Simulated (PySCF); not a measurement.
Compound: Ga(THF)Et3, C10H23GaO.
Geometry (PBE0-D3(BJ)/def2-SVP, Å), atoms numbered from 1 in this order:
```xyz
35
C10H23GaO angstrom
Ga    -0.3412   -0.1814   -0.9018
O     -0.4121   -0.1635    1.2728
C     -0.1130    1.0294    2.0007
C      1.1151    0.7085    2.8681
C      1.4150   -0.7669    2.5668
C      0.0971   -1.2711    2.0078
H     -0.9901    1.2975    2.6123
H      0.0552    1.8287    1.2677
H      1.9687    1.3542    2.6210
H      0.8857    0.8626    3.9325
H      2.1972   -0.8538    1.7988
H      1.7415   -1.3299    3.4521
H      0.1822   -2.1207    1.3178
H     -0.6191   -1.5339    2.8076
C      1.6492   -0.2609   -1.1134
C      2.0882   -0.2686   -2.5773
H      2.0333   -1.1661   -0.6094
H      2.1096    0.5981   -0.5921
H      3.1844   -0.3223   -2.6986
H      1.6660   -1.1276   -3.1256
H      1.7539    0.6380   -3.1088
C     -1.2566    1.5638   -1.2430
C     -0.3466    2.7678   -1.4676
H     -1.9578    1.7569   -0.4107
H     -1.9066    1.4175   -2.1245
H     -0.9045    3.7034   -1.6472
H      0.3184    2.9567   -0.6068
H      0.3179    2.6185   -2.3340
C     -1.4010   -1.8503   -1.1659
C     -2.8077   -1.8018   -0.5766
H     -0.8464   -2.7230   -0.7761
H     -1.4565   -2.0193   -2.2573
H     -3.3914   -2.7186   -0.7717
H     -2.7859   -1.6609    0.5172
H     -3.3872   -0.9576   -0.9854
```

Method: PySCF 2.14.0, PBE0-D3(BJ)/def2-SVP geometry optimisation, gas phase.

Problem. Which atoms are bound to Ga1, and at what distances?

Solution. 4 atoms: C29 1.995 Å, C22 2.000 Å, C15 2.003 Å, O2 2.176 Å. The nearest atom not counted as bound is H32, at 2.54 Å (others tie with it).

Problem. List the angles at Ga1.

Solution. 
```csv
angle,degrees,distance of the outer atoms (Å)
C15–Ga1–C29,118.7,3.44
C15–Ga1–C22,118.1,3.43
C22–Ga1–C29,117.7,3.42
O2–Ga1–C22,98.5,3.17
O2–Ga1–C15,98.0,3.15
O2–Ga1–C29,97.0,3.13
```

Problem. Describe the arrangement about Ga1 in numbers.

Solution. Angles from 97.0° to 118.7°; τ4 = (360° − α − β)/141° = 0.87 with α and β the two widest (0 for a square, 1 for a tetrahedron).

Problem. What are the other bond lengths?

Solution. O2–C3, O2–C6 1.426 Å; C3–C4 1.537 Å; C4–C5 1.535 Å; C5–C6 1.518 Å; C15–C16, C22–C23, C29–C30 1.527 Å. (A selection.)

Problem. Give some angles away from the centre.

Solution. Ga1–O2–C3 120.6°, Ga1–O2–C6 119.9°, C3–O2–C6 108.2°, O2–C3–C4 106.3°, C3–C4–C5 104.2°, O2–C6–C5 104.0°, Ga1–C15–C16 112.8°, Ga1–C22–C23 116.1°.

Problem. What are the rotational constants (commonest isotopes, rigid rotor)?

Solution. A = 766.8, B = 556.0, C = 493.3 MHz: an asymmetric top.

Point group: C1 (no symmetry element, even within 0.4 Å). Charge 0, singlet. No frequency check.

One conformer stands for the species.

Cost: the PBE0-D3(BJ)/def2-SVP geometry optimisation behind this (35 atoms in its input) needed 3.6 min of wall time on 2 threads of AMD EPYC 9R45, with a peak memory of 2.5 GiB. The host was shared, so the time is rough.
